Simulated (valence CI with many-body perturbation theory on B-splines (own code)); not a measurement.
## Fl I: key properties

Level of theory: configuration interaction combined with many-body perturbation theory (CI+MBPT): four valence electrons over a frozen Dirac-Fock core [Rn] 5f14 6d10, radial functions for each j: 11 s, 11 p, 9 d, 7 f, 5 g, 2 h, 1 i, with the one-electron correlation potential Σ1, the two-electron term Σ2, the three-electron term Σ3, Breit, model QED; selected CI, second order for the rest, scaled by the run's own slope (own B-spline code, finite nucleus).

Mean errors against measured p-block spectra of neutral and singly charged atoms are about 60 cm⁻¹ for light ones, 150 cm⁻¹ for heavy ones and 200 to 350 for 6p and 7p shells, the worst levels three or four times that. The list stops below the first excitations out of the core.

Levels are named by their leading jj configuration (3d3/2^4 stands for four electrons in 3d with j = 3/2), which in mixed levels can hold well under half, so a name can repeat and another be missing.

Rates and lifetimes use the calculated energies. Strong lines usually hold to 10 to 20 %, long lifetimes can be off by a factor of two.

(1) What is the ground level?

(2) What is the ionisation energy?

(3) Name the longest-lived excited levels whose lifetime is computed, and their main decay.

(4) What are the static dipole polarisabilities of the lowest levels?

(5) Among levels below 57910 cm⁻¹, which E1 lines absorb most strongly from the ground level?

(6) How well does LS coupling describe the low levels?

(7) Where does the other parity begin?

Answers

(1) (7s^2 7p1/2^2) J=0, composition 71 % 7s2.7p2 3P + 27 % 7s2.7p2 1S.

(2) 8.5059 eV.

(3) (7s^2 7p1/2 7p3/2) J=2 at 30497 cm⁻¹ lives 18.5 ms, mostly by E2 to (7s^2 7p1/2^2) J=0; (7s^2 7p1/2 7p3/2) J=1 at 28283 cm⁻¹ lives 4.18 ms, mostly by M1 to (7s^2 7p1/2^2) J=0.

(4) (7s^2 7p1/2^2) J=0 31.0 bohr³, of which the core gives 6.05. The recommended value for the atom is 31 ± 4 bohr³ (Schwerdtfeger and Nagle, table of static dipole polarizabilities (2023 update)).

(5) to (7s^2 7p1/2 7d3/2) J=1 at 178.7 nm, f = 0.275; to (7s^2 7p1/2 8s) J=1 at 227.8 nm, f = 0.180; to (7s^2 7p1/2 9s) J=1 at 174.3 nm, f = 0.0590.

(6) Among the lowest 15 levels the leading LS term, summed over configurations, holds 69 % on average. For single configurations the figures are 66 % in LS and 96 % in jj coupling. Terms mix most in the J = 3 level at 56055 cm⁻¹, where the leading one holds 46 %.

(7) At (7s^2 7p1/2 8s) J=0, 43566 cm⁻¹.

Timing: the run behind this took 3.3 min of wall time on one thread of Intel Xeon at 2.3 GHz. The host was shared, so the time is rough.
